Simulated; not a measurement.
Results of a calculation; reference values are marked as such.
Pr II, 58 electrons, occupied as [Xe] 4f3 6s1.

Code: a radial shooting solver on a logarithmic mesh with Libxc functionals. Model: Dirac Kohn-Sham, PBEsol, spin-unpolarised, spherical densities, finite nucleus; open shells fill j = l - 1/2 first; Fermi nuclear charge, rms radius 4.8919 fm.

Energy parts (eV):
| part | energy |
|---|---|
| total | -251392.71 |
| kinetic | 270351.25 |
| electron-nucleus | -613183.26 |
| Hartree | 97236.94 |
| exchange-correlation | -5797.64 |

Orbitals (lengths in bohr, moments of r in powers of bohr; r(90%) holds 90 % of the orbital's charge):
| orbital | occ. | eigenvalue (eV) | r(90%) | small-component weight |
|---|---|---|---|---|
| 1s1/2 | 2 | -41761.39 | 0.0435 | 4.78e-02 |
| 2s1/2 | 2 | -6720.617 | 0.159 | 1.04e-02 |
| 2p1/2 | 2 | -6353.125 | 0.142 | 1.04e-02 |
| 2p3/2 | 4 | -5871.221 | 0.150 | 9.80e-03 |
| 3s1/2 | 2 | -1454.015 | 0.400 | 3.21e-03 |
| 3p1/2 | 2 | -1297.570 | 0.393 | 3.15e-03 |
| 3p3/2 | 4 | -1202.113 | 0.411 | 2.97e-03 |
| 3d3/2 | 4 | -928.7529 | 0.384 | 2.85e-03 |
| 3d5/2 | 6 | -908.1695 | 0.389 | 2.80e-03 |
| 4s1/2 | 2 | -293.3057 | 0.895 | 9.93e-04 |
| 4p1/2 | 2 | -234.7706 | 0.933 | 9.24e-04 |
| 4p3/2 | 4 | -214.1846 | 0.973 | 8.64e-04 |
| 4d3/2 | 4 | -118.0370 | 1.09 | 7.14e-04 |
| 4d5/2 | 6 | -114.4279 | 1.10 | 6.98e-04 |
| 4f5/2 | 3 | -7.1673 | 2.09 | 3.37e-04 |
| 4f7/2 | 0 | -6.8252 | 2.13 | 3.30e-04 |
| 5s1/2 | 2 | -44.8142 | 2.17 | 2.11e-04 |
| 5p1/2 | 2 | -29.2510 | 2.49 | 1.65e-04 |
| 5p3/2 | 4 | -26.4463 | 2.62 | 1.50e-04 |
| 6s1/2 | 1 | -8.0734 | 5.88 | 3.05e-05 |

The highest occupied level is 4f5/2 at -7.167 eV. Summed over all electrons, <r^2> = 62.05 bohr^2, which gives a Langevin (diamagnetic) susceptibility term of -49.1 x 10^-6 cm^3/mol. For comparison, the ionisation energy in NIST's Atomic Spectra Database is 10.63 eV (semi-empirical). In exact Kohn-Sham theory the highest level is minus the ionisation energy, but local and semilocal functionals leave it too shallow, through self-interaction and a potential that decays too fast; potentials with the right tail come closer. The density falls to 0.001 e/bohr^3 at r = 4.64 bohr. The electron density at the nucleus is 4.163e+05 e/bohr^3.

Beside tabulated values, note that spin-unpolarised runs miss the spin-polarisation part of the exchange energy of open shells.

The calculation behind this took 0.2 s of wall time on one thread (processor not recorded).
